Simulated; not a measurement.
Values are calculated unless marked as measured or tabulated.
V III, configuration [Ar] 3d3. Level of theory: Dirac Kohn-Sham, BP86, spin-unpolarised, spherical densities, point nucleus; open shells fill j = l - 1/2 first (a radial shooting solver on a logarithmic mesh with Libxc functionals).

Spin-orbit splittings of the eigenvalues, e(l+1/2) - e(l-1/2), with zeta = 2 splitting/(2l+1) and mean radii in bohr:

shell  occ.  splitting (eV)  zeta (eV)  <r> j=l-1/2  <r> j=l+1/2
2p        6           7.106      4.738       0.2721       0.2749
3p        6          0.8319     0.5546        1.010        1.018
3d        3         0.07124    0.02850        1.313        1.317

The run behind this took 0.12 s (wall time) on one thread of Arm Neoverse N1. The host was shared, so the time is rough.
